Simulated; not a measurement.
Values are calculated unless marked as measured or tabulated.
Rn III, configuration [Hg] 6p4.

Code: a radial shooting solver on a logarithmic mesh with Libxc functionals. Model: Dirac Kohn-Sham, PBE, spin-unpolarised, spherical densities, point nucleus; open shells fill j = l - 1/2 first.

Energy parts (hartree):
| part | energy |
|---|---|
| total | -23620.2512 |
| kinetic | 28040.6911 |
| electron-nucleus | -60172.2955 |
| Hartree | 8935.1472 |
| exchange-correlation | -423.7941 |

Orbitals (lengths in bohr, moments of r in powers of bohr; r(max) is where P^2 peaks):
| orbital | occ. | eigenvalue (hartree) | <r^2> | <r> | r(max) | <r^4> |
|---|---|---|---|---|---|---|
| 1s1/2 | 2 | -3618.889 | 0.0003148 | 0.01503 | 0.009112 | 2.778e-07 |
| 2s1/2 | 2 | -658.8953 | 0.004692 | 0.06249 | 0.05362 | 0.00003899 |
| 2p1/2 | 2 | -633.7883 | 0.003277 | 0.05102 | 0.03889 | 0.00002274 |
| 2p3/2 | 4 | -532.6641 | 0.004452 | 0.06045 | 0.04708 | 0.00003892 |
| 3s1/2 | 2 | -162.0972 | 0.03036 | 0.1625 | 0.1510 | 0.001397 |
| 3p1/2 | 2 | -150.7487 | 0.02747 | 0.1532 | 0.1403 | 0.001201 |
| 3p3/2 | 4 | -127.8757 | 0.03371 | 0.1703 | 0.1568 | 0.001780 |
| 3d3/2 | 4 | -109.5324 | 0.02553 | 0.1475 | 0.1213 | 0.001149 |
| 3d5/2 | 6 | -104.7461 | 0.02721 | 0.1526 | 0.1257 | 0.001290 |
| 4s1/2 | 2 | -39.17904 | 0.1435 | 0.3564 | 0.3379 | 0.02962 |
| 4p1/2 | 2 | -34.18400 | 0.1446 | 0.3563 | 0.3347 | 0.03080 |
| 4p3/2 | 4 | -28.43474 | 0.1742 | 0.3915 | 0.3674 | 0.04452 |
| 4d3/2 | 4 | -20.37479 | 0.1777 | 0.3924 | 0.3569 | 0.04927 |
| 4d5/2 | 6 | -19.30420 | 0.1875 | 0.4034 | 0.3666 | 0.05479 |
| 4f5/2 | 6 | -8.78444 | 0.1937 | 0.4044 | 0.3187 | 0.07011 |
| 4f7/2 | 8 | -8.52570 | 0.1992 | 0.4102 | 0.3230 | 0.07406 |
| 5s1/2 | 2 | -8.08924 | 0.6624 | 0.7694 | 0.7207 | 0.6229 |
| 5p1/2 | 2 | -6.28182 | 0.7404 | 0.8114 | 0.7491 | 0.7958 |
| 5p3/2 | 4 | -5.08003 | 0.9014 | 0.8953 | 0.8228 | 1.184 |
| 5d3/2 | 4 | -2.49458 | 1.273 | 1.055 | 0.9204 | 2.561 |
| 5d5/2 | 6 | -2.33158 | 1.357 | 1.089 | 0.9472 | 2.921 |
| 6s1/2 | 2 | -1.46965 | 3.676 | 1.813 | 1.633 | 19.66 |
| 6p1/2 | 2 | -1.02262 | 4.880 | 2.083 | 1.836 | 35.69 |
| 6p3/2 | 2 | -0.86295 | 6.088 | 2.327 | 2.050 | 55.42 |

The highest occupied level is 6p3/2 at -23.482 eV. The density falls to 0.001 e/bohr^3 at r = 3.99 bohr.

Timing: the run behind this took 0.18 s of wall time on one thread (processor not recorded).
